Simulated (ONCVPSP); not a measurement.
# Cs (Z = 55): ONCV pseudisation with LDA (Perdew-Wang 92), scalar-relativistic reference atom.

ONCVPSP 4.0.1 input, shortened (lines: element, Z, core and valence counts, functional; n l f; lmax; l rc ep ncon nbas qcut; lloc lpopt rc5 dvloc0; l nproj debl; icmod fcfact rcfact), LDA (Perdew-Wang 92), scalar-relativistic:

```
  Cs 55.00   11    1  -001012      upf
    1    0    2.00
    2    0    2.00
    2    1    6.00
    3    0    2.00
    3    1    6.00
    3    2   10.00
    4    0    2.00
    4    1    6.00
    4    2   10.00
    5    0    2.00
    5    1    6.00
    6    0    1.00
    2
    0    3.55    0.00    5    9    2.00
    1    3.40    0.31    4    7    2.00
    2    3.10    0.02    5   10    2.70
    4    5    2.90    4.00
    0    1    3.70
    1    2    3.40
    2    2    2.80
    0    0.00    0.00
```

All-electron outer shells of the reference configuration (LDA (PZ), scalar-relativistic, ld1.x):

| shell | level (eV) | outermost node (bohr) | outermost maximum (bohr) |
| --- | --- | --- | --- |
| 6s | -2.23 | 2.10 | 4.68 |

(1) Is a potential produced?

## Answers

(1) No. ONCVPSP 4.0.1 stopped with "optimize: ERROR ps0norm > uunorm, code will stop": the continuity conditions at rc already need more norm inside rc than the all-electron wave has, so norm conservation cannot be met. It happened in the s channel.

The ONCVPSP run behind this lasted 0.42 s of wall time on one thread (processor not recorded).
